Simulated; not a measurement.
Reactions of `BB(C)[SiH2]F`.

Program: an electronic-structure code. Geometries: PBE0-D4/def2-TZVP. ΔE: electronic, gas phase. CBS: MP2 limit from def2 TZ/QZ plus the TZ coupled-cluster correction, frozen cores. This one scheme is used for every species. DFT in def2-TZVPP. For Ge outer-core shells are correlated without core-valence functions, which leaves a few kJ/mol of doubt a bond. Scalar relativity is left out up to krypton. One conformer a species, not always the lowest.

| reaction | CCSD(T)/CBS(def2) (eV) |
| --- | --- |
| `BB(C)[SiH2]F` + `C[O][GeH]([F])[Cl]` → `BB(C)OC` + `F[SiH2][GeH]([F])[Cl]` | -1.03 |
| `BB(C)[SiH2]F` + `F[SiH3]` → `F[SiH2][SiH3]` + `BB(C)F` | -0.07 |
| `BB(C)[SiH2]F` + `BCCl` → `BB(C)Cl` + `BC[SiH2]F` | -2.07 |
| `BB(C)[SiH2]F` + `O=COC[SiH3]` → `O=CO[SiH2]F` + `BB(C)C[SiH3]` | -2.31 |
| `BB(C)[SiH2]F` + `CO[SiH2]N` → `BO[SiH2]N` + `CB(C)[SiH2]F` | ? |
| `BB(C)[SiH2]F` + `C[SiH2]F` → `B[SiH2]C` + `CB(F)[SiH2]F` | 0.27 |
| `BB(C)[SiH2]F` + acetaldehyde → `BC=O` + `CB(C)[SiH2]F` | -0.06 |
| `BB(C)[SiH2]F` + `CCF` → `CC(F)[SiH2]F` + `BBC` | ? |
| `BB(C)[SiH2]F` + `C[SiH2][SiH2]Cl` → `C[SiH2][SiH2][SiH2]F` + `BB(C)Cl` | -0.17 |
| `BB(C)[SiH2]F` + `NBCl` → `N[SiH2]F` + `BB(C)BCl` | ? |

(1) Fill in the missing values. (Best estimate.)

Largest T1 diagnostic: 0.021, for `BC=O`.

## Answers

(1) The program gave: `BB(C)[SiH2]F` + `CO[SiH2]N` → `BO[SiH2]N` + `CB(C)[SiH2]F`: -2.51 eV; `BB(C)[SiH2]F` + `CCF` → `CC(F)[SiH2]F` + `BBC`: +0.14 eV; `BB(C)[SiH2]F` + `NBCl` → `N[SiH2]F` + `BB(C)BCl`: +0.57 eV.

Wall-clock times of runs on species here (5 to 15 atoms): PBE0-D4/def2-TZVPP single point (29 runs), 0.55 to 8.5 s each on 2 to 4 threads, plus one NVIDIA H100 GPU for one of the runs; PBE0-D4/def2-TZVP vibrational analysis (20 runs), 7.5 s to 7.8 min each on 2 to 4 threads. They ran on various AMD EPYC, Arm Neoverse and Intel Xeon processors (where recorded). Some hosts and some GPUs were shared, so the times are rough. The program was a development build.
